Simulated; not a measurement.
Results of a calculation; reference values are marked as such.
Dynamic dipole polarisability and lines of the lawrencium ion Lr+, [Rn] 5f14 7s2. Code: a radial shooting solver on a logarithmic mesh with Libxc functionals. Model: scalar-relativistic Kohn-Sham, LB94 model potential, spin-polarised, spherical densities, finite nucleus; Fermi nuclear charge, rms radius of each element as measured or else 0.836 A^(1/3) + 0.57 fm. Time-dependent linear response with the Hartree and adiabatic LDA kernel, continuum included through the Sternheimer equations, no spin-orbit coupling, so fine structure and intercombination lines are absent. Lines are the poles of the dipole polarisability below minus the highest occupied eigenvalue, found on a grid refined at the orbital gaps; the lowest seven at most are given, and weak or close lines can be missed. The first line takes the name of the lowest orbital gap if no other gap lies below it; otherwise a line is named after a gap within 0.6 % of it, if that gap stands alone.

photon energy (eV)  alpha (bohr^3)
0                            37.84
0.793                        38.25
1.849                        40.20
2.906                        44.37
3.963                        52.57
5.020                        70.64
6.077                        130.9
7.133                       -969.7
8.190                       -78.08
9.247                       -33.52
10.304                      -16.88
11.361                      -2.364
12.417                      -5.834
13.474                       2.741
14.531                       73.48
15.588                      -14.14

Lines (eV, oscillator strength): 7.023 (176.5 nm, 7s-7p), f = 2.07; 11.636 (106.6 nm, 7s-8p), f = 0.0634; 13.433 (92.30 nm, unassigned), f = 0.00119; 14.647 (84.65 nm, unassigned), f = 0.322. Higher lines, where found, are left out when the end of the mesh affects them. Those listed give 86 % of the static polarisability (sum of f/w^2). Orbital energy gaps for comparison: 7s-7p 6.371 eV; 7s-8p 11.648 eV; 5f-6d 13.232 eV; 7s-9p 13.458 eV. At laser wavelengths: 1550 nm 38.26, 1064 nm 38.74, 780 nm 39.55, 532 nm 41.76, 355 nm 48.21, 266 nm 62.60, 193 nm 197.6 bohr^3.

Cost: the run behind this took 20 s of wall time on one thread (processor not recorded).
